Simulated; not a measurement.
Q: The mean radii <r> (bohr) of the occupied orbitals of an atom or ion are listed with their occupations. All-electron calculation, non-relativistic Kohn-Sham, LB94 model potential, spin-polarised, spherical densities, point nucleus. Program: a radial shooting solver on a logarithmic mesh with Libxc functionals.

orbital  occ.      <r>
1s down     1  0.01696
1s up       1  0.01696
2s up       1  0.06957
2s down     1  0.06963
2p up       3  0.05849
2p down     1  0.05851

Name the element and its charge. Open shells, if any, are filled with parallel spins first.

A: Z = 89, actinium, charge +81: Ac81+ in [He] 2s2 2p4. The 1s radius gives Z: for a bare nucleus <r> = 1.5/Z, 0.01685 bohr for Z = 89, and screening makes it slightly larger (0.01696 here). The occupations add up to 8, and the charge is Z minus that.

Timing: the run behind this took 0.08 s (wall time) on one thread (processor not recorded).
